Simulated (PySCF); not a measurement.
## Electron correlation in Fe¹⁷⁺ (iron, charge +17)

[He] 2s2 2p5, 2P determinant. Computed with PySCF 2.14 in an even-tempered Gaussian basis (15 s from 3.1 bohr⁻², ratio 2.5; 10 p from 4 bohr⁻², ratio 2.5; 5 d from 21 bohr⁻², ratio 2.7; 5 f from 32 bohr⁻², ratio 2.7), with the non-relativistic Hamiltonian (point nucleus). Frozen: nothing; 9 electrons correlated; the 12 highest virtual orbitals of each spin left out.

```csv
level,correlation energy (mhartree)
CCSD,-311.90
(T),-0.28
CCSD(T),-312.18
```

Diagnostics: T1 = 0.00021, D1 = 0.0006, largest double amplitude 0.011.

Cost of the coupled-cluster step: roughly 60 core-seconds, for 9 correlated electrons.
